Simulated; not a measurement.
The rutherfordium ion Rf0.375+, configuration [Rn] 5f14 6d2 7s(up 1, down 0.625) (fractional occupations, a model configuration).

All-electron calculation, scalar-relativistic Kohn-Sham, BLYP, spin-polarised, spherical densities, finite nucleus; open shells are filled with parallel spins first (spin-orbit coupling, left out, can overturn this in heavy ions); Fermi nuclear charge, rms radius 5.95 fm (estimated from 0.836 A^(1/3) + 0.57 fm). Program: a radial shooting solver on a logarithmic mesh with Libxc functionals.

Energy parts (eV):
total: -1046611.88
kinetic: 1309023.29
electron-nucleus: -2721049.82
Hartree: 381576.98
exchange-correlation: -16162.33

Orbitals (lengths in bohr, moments of r in powers of bohr; <r^-3> diverges for s and p1/2; r(90%) holds 90 % of the orbital's charge):
orbital   occ.  eigenvalue (eV)       <r^4>  <r^-3>  r(90%)      <r>
1s up        1        -157659.2   9.864e-08       -  0.0211  0.01124
1s down      1        -157659.2   9.864e-08       -  0.0211  0.01124
2s up        1        -30983.94  0.00001262       -  0.0742  0.04712
2s down      1        -30983.91  0.00001262       -  0.0742  0.04712
2p up        3        -24416.92  0.00001337   81680  0.0751  0.04576
2p down      3        -24416.90  0.00001337   81680  0.0751  0.04576
3s up        1        -8120.724   0.0004447       -   0.180   0.1222
3s down      1        -8120.719   0.0004447       -   0.180   0.1222
3p up        3        -6346.043   0.0005947   20820   0.194   0.1295
3p down      3        -6346.038   0.0005947   20820   0.194   0.1295
3d up        5        -5092.023   0.0004696    2028   0.183   0.1187
3d down      5        -5092.008   0.0004696    2028   0.183   0.1187
4s up        1        -2214.160    0.008484       -   0.374   0.2615
4s down      1        -2214.139    0.008483       -   0.374   0.2615
4p up        3        -1637.725     0.01275    5831   0.414   0.2876
4p down      3        -1637.705     0.01275    5831   0.414   0.2876
4d up        5        -1159.809     0.01556   529.8   0.437   0.2969
4d down      5        -1159.785     0.01556   529.8   0.437   0.2969
4f up        7        -689.1434     0.01512   123.3   0.436   0.2851
4f down      7        -689.1223     0.01512   123.3   0.436   0.2851
5s up        1        -525.8739      0.1323       -   0.739   0.5251
5s down      1        -525.8256      0.1323       -   0.739   0.5251
5p up        3        -338.5617      0.2308    1560   0.851   0.5996
5p down      3        -338.5223      0.2308    1559   0.851   0.5996
5d up        5        -171.5421      0.4315   120.5   0.997   0.6880
5d down      5        -171.5025      0.4309   120.6   0.997   0.6879
5f up        7         -19.6328       2.400   16.29    1.49   0.9450
5f down      7         -19.4554       2.309   16.39    1.48   0.9400
6s up        1         -79.4006       3.068       -    1.62    1.143
6s down      1         -79.1005       3.030       -    1.62    1.140
6p up        3         -35.8645       8.942   237.3    2.13    1.465
6p down      3         -35.2317       8.739   241.0    2.11    1.457
6d up        2          -4.6740       148.7   6.086    4.26    2.670
6d down      0          -3.7339       193.6   5.926    4.52    2.772
7s up        1          -8.2753       199.1       -    4.64    3.169
7s down  0.625          -7.3599       228.5       -    4.80    3.252

The highest occupied level is 6d up at -4.674 eV. The spin density at the nucleus is 188.2 e/bohr^3 (1s 0.6, 2s -1.2, 3s 0.7, 4s 0.7, 5s 0.7, 6s -33.3, 7s 220.0).

Timing: the run behind this needed 0.31 s on one thread (processor not recorded).
